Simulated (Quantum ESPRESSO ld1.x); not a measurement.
No2+, 100 electrons, occupied as [Rn] 5f14 (the NIST ground configuration). Method: scalar-relativistic Kohn-Sham, BLYP, spin-unpolarised, spherical densities, point nucleus; computed with ld1.x of Quantum ESPRESSO 7.5. Some entries of the table are withheld. Estimate them.

orbital  occ.  eigenvalue (hartree)  r(max) (bohr)
1s          2              -5530.85       0.006595
2s          2              -1077.95        0.04071
2p          6              -855.191        0.03612
3s          2                   (1)            (2)
3p          6              -220.710         0.1221
3d         10              -177.216            (3)
4s          2              -75.9937         0.2580
4p          6              -56.4190         0.2815
4d         10              -39.8441         0.2840
4f         14              -23.2962         0.2421
5s          2              -17.9690         0.5226
5p          6              -11.6611         0.5884
5d         10              -5.93361         0.6544
6s          2                   (4)          1.094
6p          6                   (5)          1.351
5f         14                   (6)         0.7849

Answer. 
(1) 3s eigenvalue (hartree): -281.033
(2) 3s r(max) (bohr): 0.1163
(3) 3d r(max) (bohr): 0.1004
(4) 6s eigenvalue (hartree): -2.90819
(5) 6p eigenvalue (hartree): -1.49323
(6) 5f eigenvalue (hartree): -0.76318

Cost: the run behind this took 0.85 s of wall time on one thread of Intel Xeon at 2.6 GHz. The host was shared with other jobs.
